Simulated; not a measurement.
Values are calculated unless marked as measured or tabulated.
The nuclear charge of neutral fermium is varied continuously with 100 electrons held in [Rn] 5f12 7s2. Code: a radial shooting solver on a logarithmic mesh with Libxc functionals. Model: scalar-relativistic Kohn-Sham, LDA (Slater exchange, Perdew-Wang correlation), spin-polarised, spherical densities, finite nucleus; open shells are filled with parallel spins first (spin-orbit coupling, left out, can overturn this in heavy ions); Fermi nuclear charge, rms radius 5.89 fm (estimated from 0.836 A^(1/3) + 0.57 fm). By the Hellmann-Feynman theorem dE/dZ = E(electron-nucleus)/Z, the electronic potential at the nucleus (averaged over a nucleus of fixed radius). The scalar-relativistic energy here is not variational (the density holds large components alone), so the two differ by a part that grows with Z.

Z,E (hartree),E(electron-nucleus)/Z (hartree),HOMO,e(HOMO) (eV),<r> HOMO (bohr)
99.8,-34495.1860,-889.338,5f,-2.330,1.157
99.9,-34585.5846,-890.954,5f,-3.449,1.145
100,-34676.1507,-892.571,7s,-4.204,3.821
100.1,-34766.8846,-894.190,7s,-4.844,3.745
100.2,-34857.7864,-895.810,7s,-5.503,3.674
100.3,-34948.8563,-897.432,7s,-6.182,3.608
100.4,-35040.0945,-899.056,7s,-6.879,3.546
100.5,-35131.5012,-900.682,7s,-7.594,3.488
100.6,-35223.0768,-902.310,7s,-8.325,3.434
100.7,-35314.8213,-903.940,7s,-9.073,3.382
100.8,-35406.7350,-905.571,7s,-9.836,3.333
100.9,-35498.8181,-907.206,7s,-10.615,3.287
101,-35591.0710,-908.842,7s,-11.408,3.242

The central difference of E at Z = 100 is -906.500 hartree, to compare with the third column; the second derivative is -16.8 hartree.

Cost: 13 timed runs behind this took 0.33 to 0.36 s of wall time each (median 0.34 s), on one thread (processor not recorded).
